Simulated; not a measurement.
Total energies of Ga(SeMe2)H3 (C₂H₉GaSe) from the program at PBE-D4/def2-TZVPD, gas phase (1 Eh = 27.2114 eV = 2625.5 kJ/mol). The reference geometry is relaxed at PBE0-D4/def2-SVP.

```xyz
13

Ga   -0.1974    1.7508    1.1795
Se   -0.9985   -0.4671    0.0595
C     0.4724   -1.5930    0.6295
C    -0.3593   -0.0806   -1.7289
H     1.4151   -1.0391    0.5260
H     0.4858   -2.5170    0.0370
H     0.3008   -1.8318    1.6873
H     0.6412    0.3682   -1.6681
H    -0.3477   -1.0009   -2.3272
H    -1.0599    0.6412   -2.1687
H    -0.4653    1.3766    2.6896
H    -1.1789    2.7465    0.4451
H     1.2917    1.6464    0.6394
```

```
                 state   geometry  energy (Eh)
      charge 0 singlet  reference  -4407.28137
     charge -1 doublet  reference  -4407.26586
free Ga atom (doublet)          –  -1924.51534
free Se atom (triplet)          –  -2401.12538
 free C atom (triplet)          –    -37.79605
 free H atom (doublet)          –     -0.49962
```

Problem. Work out the vertical electron affinity, to the doublet.

Solution. E(charge 0 singlet) − E(charge -1 doublet) = -4407.28137 − (-4407.26586) = -0.01551 Eh = -0.42 eV; negative, so the extra electron isn't bound.

Problem. What is the binding energy per atom against free atoms?

Solution. Atoms: 1 × (-1924.51534) + 1 × (-2401.12538) + 2 × (-37.79605) + 9 × (-0.49962) = -4405.72940 Eh. Binding: -4405.72940 − (-4407.28137) = 1.55197 Eh = 42.23 eV, or 3.25 eV for each of 13 atoms (no zero-point energy, no counterpoise term).

At PBE-D4/def2-TZVPD the highest occupied level of the charge -1 doublet lies above zero (up to 1.89 eV). By energy differences it is unbound by 0.42 eV (vertical, to the charge 0 singlet, at PBE-D4/def2-TZVPD) and held by the finite basis. At PBE-D4/def2-TZVPD the gap within one spin of the charge -1 doublet nearly closes, so an electron or hole may be smeared out by delocalisation error.

Cost: of two timed runs behind this (PBE-D4/def2-TZVPD single point; inputs of 13 atoms), the shorter took 7.5 s of wall time and the longer 31 s, on 2 threads of AMD EPYC 7R13. Launch command: `dft run in.yaml --threads 2 --pin off --events-out ev --progress --plain --max-ram 32768MiB --backend cpu`. The hosts were shared with other jobs. The program was a development build.
